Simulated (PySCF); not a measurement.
These 2 structures share the formula C2H4CuN (singlet state). The calculation used PySCF, PBE0-D3(BJ)/def2-SVP geometry optimisation, gas phase. One conformer each; no zero-point energy, no entropy. No frequencies were run at this level. Point groups hold within 0.08 Å.

**Question.** Rank from lowest to highest electronic energy at this level (kcal/mol).
A. `[H][Cu]<-[C-]#[N+]C` (Cu(CNMe)H)
B. Cu(NCMe)H, `[H][Cu]<-[N]#CC`

**Answer.** B (0.0), A (14.3).

| SMILES | E (Eh) | E rel (kcal/mol) | dipole (D) | point group | A, B, C (MHz) |
| --- | --- | --- | --- | --- | --- |
| [H][Cu]<-[N]#CC | -1773.13540 | 0.0 | 8.88 | C3v | 156300, 1599, 1599 |
| [H][Cu]<-[C-]#[N+]C | -1773.11267 | 14.3 | 8.34 | C3v | 156418, 1600, 1600 |

**Question.** How do the relative energies change in single points at B3LYP/pcSseg-1 (pcSseg-2 on Cu) (no added dispersion term) on the same geometries?

**Answer.** 
```
             SMILES  PBE0-D3(BJ)/def2-SVP (kcal/mol)  B3LYP/pcSseg-1 (pcSseg-2 on Cu) (kcal/mol)  shift
    [H][Cu]<-[N]#CC                              0.0                                         0.0    0.0
[H][Cu]<-[C-]#[N+]C                             14.3                                        15.6   +1.3
```

Each column counts from its own lowest isomer. The order is unchanged; the largest shift is 1.3 kcal/mol.

Wall times with 8 atoms in the input: B3LYP/pcSseg-1 Cu:pcSseg-2 NMR shielding (2 runs), 9.4 s each; PBE0-D3(BJ)/def2-SVP geometry optimisation (2 runs), 15 s each. They ran on one thread (processor not recorded). This isn't a like-for-like benchmark.
